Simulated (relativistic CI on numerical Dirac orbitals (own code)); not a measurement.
**Inner-shell lines of Ga10+**

Method of calculation: Dirac-Coulomb-Breit CI, KLI orbitals optimised for each configuration, a model potential for QED, valence Slater integrals scaled by 0.9 (own radial code, finite nucleus).

Configuration list (outside the closed core 1s2 2s2 3s2 3p6): 2p⁶3d³, 2p⁵3d⁴, 2p⁵3d³4s. Levels of other configurations are missing.

The table holds the strongest lines. The upper levels have an inner-shell vacancy. Auger decay, open to those above the ionisation limit, is not computed, and radiative decays to configurations outside the model are missing too. Absolute energies can be off by a few tenths of a per cent, so close lines can change order. LS names give the leading component, which can be well under half, for lower levels too. Brackets number the levels in order of energy.

| E (eV) | Upper | Lower | A (s⁻¹) | gA (s⁻¹) |
| --- | --- | --- | --- | --- |
| 1132.55 | 2p⁵3d⁴ ²I°13/2 [78] | 2p⁶3d³ ²H11/2 [13] | 5.88e+12 | 8.23e+13 |
| 1134.41 | 2p⁵3d⁴ ²H°11/2 [84] | 2p⁶3d³ ²G9/2 [9] | 6.50e+12 | 7.80e+13 |
| 1136.21 | 2p⁵3d⁴ ²G°9/2 [93] | 2p⁶3d³ ²G9/2 [9] | 8.57e+12 | 8.57e+13 |
| 1136.21 | 2p⁵3d⁴ ⁴G°5/2 [65] | 2p⁶3d³ ⁴F3/2 [1] | 1.40e+13 | 8.38e+13 |
| 1136.64 | 2p⁵3d⁴ ⁴G°11/2 [103] | 2p⁶3d³ ²H11/2 [13] | 9.49e+12 | 1.14e+14 |
| 1137.47 | 2p⁵3d⁴ ⁴D°7/2 [79] | 2p⁶3d³ ⁴F9/2 [4] | 1.03e+13 | 8.20e+13 |
| 1137.93 | 2p⁵3d⁴ ²H°11/2 [84] | 2p⁶3d³ ⁴F9/2 [4] | 6.93e+12 | 8.31e+13 |
| 1137.94 | 2p⁵3d⁴ ²D°5/2 [133] | 2p⁶3d³ ²D5/2 [18] | 1.29e+13 | 7.73e+13 |
| 1138.18 | 2p⁵3d⁴ ²H°9/2 [110] | 2p⁶3d³ ²H9/2 [12] | 1.60e+13 | 1.60e+14 |
| 1141.97 | 2p⁵3d⁴ ²G°9/2 [127] | 2p⁶3d³ ²H11/2 [13] | 1.31e+13 | 1.31e+14 |
| 1143.78 | 2p⁵3d⁴ ²F°7/2 [129] | 2p⁶3d³ ²H9/2 [12] | 1.04e+13 | 8.32e+13 |
| 1159.69 | 2p⁵3d⁴ ⁴D°7/2 [145] | 2p⁶3d³ ⁴F9/2 [4] | 1.06e+13 | 8.51e+13 |
| 1162.21 | 2p⁵3d⁴ ²G°9/2 [170] | 2p⁶3d³ ²G9/2 [9] | 1.06e+13 | 1.06e+14 |
| 1163.15 | 2p⁵3d⁴ ²H°11/2 [176] | 2p⁶3d³ ²H11/2 [13] | 1.96e+13 | 2.35e+14 |
| 1164.49 | 2p⁵3d⁴ ⁴D°7/2 [165] | 2p⁶3d³ ⁴F9/2 [4] | 1.24e+13 | 9.92e+13 |
| 1164.86 | 2p⁵3d⁴ ²F°7/2 [178] | 2p⁶3d³ ²G9/2 [9] | 1.09e+13 | 8.69e+13 |
| 1165.32 | 2p⁵3d⁴ ²G°7/2 [187] | 2p⁶3d³ ²H9/2 [12] | 1.15e+13 | 9.16e+13 |
| 1165.76 | 2p⁵3d⁴ ²D°5/2 [194] | 2p⁶3d³ ²F7/2 [16] | 1.45e+13 | 8.69e+13 |
| 1166.14 | 2p⁵3d⁴ ²F°5/2 [182] | 2p⁶3d³ ²G7/2 [7] | 1.36e+13 | 8.13e+13 |
| 1167.30 | 2p⁵3d⁴ ²G°9/2 [192] | 2p⁶3d³ ²H11/2 [13] | 9.95e+12 | 9.95e+13 |

Run time: the calculation behind this needed 0.45 s of wall time on one thread (processor not recorded).
